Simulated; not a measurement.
`F[SiH](F)[Si](Cl)(Cl)Cl`. Charge 0, multiplicity 1.

```xyz
8

F    -0.3757    0.5606   -2.1868
Si   -0.6198   -0.4273   -0.9697
F    -2.1668   -0.3993   -0.6191
Si    0.5815    0.3568    0.8828
Cl    0.2498   -0.8846    2.4650
Cl    2.5708    0.3445    0.4392
Cl    0.0141    2.2456    1.3786
H    -0.2538   -1.7962   -1.3899
```

Problem. List the harmonic frequencies (cm⁻¹, unscaled) at PBE0-D4/def2-TZVP. (Best estimate.)

Solution. The calculation gave: 25, 66, 73, 152, 153, 176, 210, 262, 336, 381, 559, 598, 606, 810, 815, 883, 960, 2256.

Problem. Is this a minimum?

Solution. Yes, all 18 modes are real.

Problem. Give the ideal-gas thermochemistry at 298.15 K and 1 bar (rigid rotor, harmonic oscillator; point group Cs, symmetry number 1).

Solution. Zero-point energy 55.7 kJ/mol; H(298) − E = 83.6 kJ/mol; entropy 430.2 J/(mol·K), of which translation 175.0, rotation 128.6, vibration 126.6; G(298) − E = -44.7 kJ/mol. Modes under 100 cm⁻¹ are hindered rotations or soft bends, so the harmonic entropy is rough.

Problem. And at 400, 500, 600, 800 and 1000 K?

Solution. 
```tsv
T (K)	H − E (kJ/mol)	S (J/mol/K)	G − E (kJ/mol)
400	97.8	471.1	-90.6
500	112.8	504.7	-139.5
600	128.6	533.4	-191.4
800	161.5	580.6	-303.0
1000	195.5	618.6	-423.1
```

Wall-clock times of runs on this molecule (8 atoms): PBE0-D4/def2-TZVP relaxation, 24 s; PBE0-D4/def2-TZVP vibrational analysis, 2.8 min. They ran on one NVIDIA H100 GPU, with 2 threads of AMD EPYC 7R13. The hosts and some GPUs were shared with other jobs. The program was a development build.
